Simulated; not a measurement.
The numbers below are computed, except where a source is named.
Species: neutral hassium. Configuration: [Rn] 5f14 6d6 7s2. Code: a radial shooting solver on a logarithmic mesh with Libxc functionals. Model: non-relativistic Kohn-Sham, AM05, spin-polarised, spherical densities, point nucleus; open shells are filled with parallel spins first (spin-orbit coupling, left out, can overturn this in heavy ions); relativity is left out, which matters for an element this heavy.

Unscreened Slater integrals over Kohn-Sham orbitals (hartree). They are taken over the spin-up orbitals. Empty in this configuration: 7p.

integral       value
F0(7s,7s)    0.25582
F0(7s,6d)    0.30768
G2(7s,6d)   0.060460
F0(7s,6p)    0.32060
G1(7s,6p)   0.018818
F0(7s,7p)    0.21331
G1(7s,7p)    0.13027
F0(6d,6d)    0.47056
F2(6d,6d)    0.24796
F4(6d,6d)    0.16495
F0(6d,6p)    0.53582
F2(6d,6p)    0.26974
G1(6d,6p)    0.32137
G3(6d,6p)    0.20076
F0(6d,7p)    0.23788
F2(6d,7p)   0.067656
G1(6d,7p)   0.028487
G3(6d,7p)   0.022536
F0(6p,6p)    0.64341
F2(6p,6p)    0.35328
F0(6p,7p)    0.24374
F2(6p,7p)   0.046404
G0(6p,7p)  0.0067517
G2(6p,7p)  0.0093266
F0(7p,7p)    0.18740
F2(7p,7p)   0.098040

Derived for the open shells (J is the average intra-shell exchange parameter used in DFT+U). 6d: Racah B = F2/49 - 5 F4/441 = 0.003190 hartree, C = 35 F4/441 = 0.01309 hartree, C/B = 4.10, F4/F2 = 0.665, J = (F2 + F4)/14 = 0.02949 hartree.

Cost: the calculation behind this took 0.42 s of wall time on one thread (processor not recorded).
